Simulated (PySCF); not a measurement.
Members of one family of related compounds. Level of theory: PySCF 2.14.0, density-fitted response routines, TDDFT CAM-B3LYP/def2-SVPD, vertical, gas phase, core orbitals frozen in the response. Geometries: PBE0-D3(BJ)/def2-SVP; one conformer of each isolated species. Triplets are in the Tamm–Dancoff approximation. Ions are computed without counter-ions or solvent.

Problem. Rank by computed lowest triplet energy, highest first.
A. `CCC#CC(F)(F)F`
B. `O=CC#CC(F)(F)F`
C. `O=C([O-])C#CC(F)(F)F`
D. `FC(F)(F)C#CC1CC1`
E. `FC(F)(F)C#CB(Cl)Cl`

Solution. A (5.21 eV), D (5.06 eV), C (4.34 eV), E (4.20 eV), B (3.18 eV).

```tsv
SMILES	T1 (eV)	gap (eV)	HOMO (eV)	first f ≥ 0.01 (nm)	S1 (eV)	S1 mainly
CCC#CC(F)(F)F	5.21	10.73	-9.89	157	6.33	H→L (31%)
FC(F)(F)C#CC1CC1	5.06	10.15	-9.29	195	5.94	H→L (67%)
O=C([O-])C#CC(F)(F)F	4.34	8.46	-4.18	211	4.62	H→L (90%)
FC(F)(F)C#CB(Cl)Cl	4.20	8.69	-10.61	224	4.64	H→L (88%)
O=CC#CC(F)(F)F	3.18	8.54	-10.34	214	3.79	H→L (96%)
```

H and L stand for HOMO and LUMO.

Cost: 5 timed runs behind this (TDDFT CAM-B3LYP/def2-SVPD; inputs of 9 to 14 atoms) needed 96 s to 6 min of wall time each (median 2.8 min), on one thread of various Arm Neoverse processors. The hosts were shared with other jobs.
